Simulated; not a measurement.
C₂H₁₀Al₂O₂⁻, that is (H2Al-mu-OMe)2 with one electron more. The state is a doublet with charge -1. Geometry PBE-D4/def2-SVP, that of the neutral singlet; atoms count from 1.

Cartesian coordinates in Å:
```
Al 0.889 1.088 -0.294
H 0.915 2.354 0.687
H 1.823 0.999 -1.592
O -0.826 0.468 -0.767
C -1.534 0.715 -1.981
Al -0.887 -1.088 0.293
H -0.912 -2.353 -0.689
H -1.821 -0.999 1.591
O 0.827 -0.467 0.767
C 1.532 -0.716 1.982
H -0.866 1.201 -2.723
H -2.404 1.378 -1.793
H -1.896 -0.240 -2.417
H 2.341 -1.458 1.815
H 0.839 -1.108 2.756
H 1.980 0.225 2.366
```

The highest occupied level of the charge -1 doublet lies above zero (up to 1.67 eV). By energy differences it is unbound by 0.51 eV (vertical, to the charge 0 singlet, at PBE0-D4/def2-TZVPD) and held by the finite basis.

Question: Estimate the Mulliken populations from the PBE0/def2-TZVPD orbitals of the program.

Answer: 
```csv
atom,charge (e),spin (α − β)
Al1,0.53,-0.31
H2,-0.19,0.02
H3,-0.18,0.01
O4,-0.31,0.27
C5,-1.38,0.95
Al6,0.52,-0.31
H7,-0.19,0.02
H8,-0.19,0.02
O9,-0.31,0.27
C10,-1.38,0.95
H11,0.39,-0.17
H12,0.30,-0.15
H13,0.34,-0.13
H14,0.30,-0.15
H15,0.36,-0.14
H16,0.38,-0.16
```
Mulliken values and Mayer orders depend strongly on the basis. With diffuse functions, as here, like atoms can get unlike values, and bond orders can come out too low or too high.

Question: Where does the spin sit?

Answer: Summed by element: Al -0.63, H -0.82, O 0.54, C 1.91, of 1 unpaired in all. Largest on single atoms: C5 0.95, C10 0.95, Al6 -0.31.

Question: And the Mayer bond orders between bonded heavy atoms (over 0.3)?

Answer: Al1–O4 0.81 (1.88 Å); Al1–Al6 0.35 (2.87 Å); Al1–O9 0.80 (1.88 Å); O4–C5 1.43 (1.43 Å); O4–Al6 0.80 (1.88 Å); Al6–O9 0.80 (1.88 Å); O9–C10 1.43 (1.43 Å). Values over 0.3 also appear between atoms too far apart for a bond (O4–C10 0.64 at 3.81 Å; C5–O9 0.64 at 3.81 Å; C5–C10 1.86 at 5.21 Å); they arise where an orbital or an unpaired electron spreads over both atoms.
